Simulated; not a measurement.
Input for the program:
Input:
```yaml
crystal:
  periodic: [false, false, false]
  atoms:
    - {symbol: C, position_ang: [-1.08267077, -0.02114820, -0.03195800]}
    - {symbol: Cl, position_ang: [0.64065512, 0.01251415, 0.01891069]}
    - {symbol: H, position_ang: [-1.42859924, -0.67442261, -0.85033520]}
    - {symbol: H, position_ang: [-1.48611056, -0.40516877, 0.91985068]}
    - {symbol: H, position_ang: [-1.48040265, 0.99374007, -0.19924927]}
basis:
  gaussian:
    orbitals: def2-SVP
hamiltonian:
  xc: {name: B97M-V}
total_charge: 1
magnetization: {spin_polarized: true, initial_magnetization: 1}
```

Question: What total energy does B97M-V/def2-SVP give?

Answer: -499.3932 Eh

Question: Estimate the number of basis functions that B97M-V/def2-SVP returns for this input.

Answer: 47

Question: What <S^2> does B97M-V/def2-SVP give?

Answer: 0.752
